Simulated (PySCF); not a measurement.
**Ions at one geometry of [Ra(NC)]+**

PySCF 2.14.0, RKS PBE, Ra CRENBL with ECP78, N def2-SVP, C def2-SVP; non-relativistic Hamiltonian with scalar-relativistic core potentials where named; density fitting; no spin-orbit coupling; singlets restricted, open shells unrestricted. The geometry is relaxed for charge +1, singlet, vacuum:

```xyz
3

Ra    0.0000    0.0000   -0.1939
N     0.0000    0.0000    2.2745
C     0.0000    0.0000    3.4743
```

Energies count from the relaxed state; an electron taken off or put on is at rest in vacuum. Charges and spins are Mulliken's.

| state | energy (eV) | spin squared | charge on Ra1 (e) | spin on Ra1 (e) | dipole about the centre of mass (D) |
| --- | --- | --- | --- | --- | --- |
| charge +1, singlet, vacuum | 0.00 | 0.00 | 1.49 | 0.00 | 9.30 |
| charge 0, doublet, vacuum | -5.30 | 0.75 | 0.56 | 1.00 | 6.86 |

Q: What does the state charge +2, doublet, vacuum give?

A: energy (eV) 13.08, spin squared 0.77, charge on Ra1 (e) 1.83, spin on Ra1 (e) 0.02, dipole about the centre of mass (D) 2.73.

With an electron taken off (doublet) the charges change, summed by element, by Ra +0.34 e, N +0.17 e, C +0.49 e. The vertical ionisation energy is 13.08 eV, against −ε(HOMO) = 9.28 eV of the relaxed state. The level lies 3.8 eV too high, as is usual for semilocal functionals and global hybrids, which keep a self-interaction error.

With an electron put on (doublet) the charges change, summed by element, by Ra -0.93 e, N +0.03 e, C -0.10 e. The vertical electron affinity is 5.30 eV, against −ε(LUMO) = 7.16 eV of the relaxed state.

Open shells may have lower solutions than those found.

Run times: 4 timed runs behind this (inputs of 3 atoms) needed 0.8 to 5.6 s of wall time each, on 2 threads of Intel Xeon Platinum 8375C (Ice Lake). The hosts were shared with other jobs.
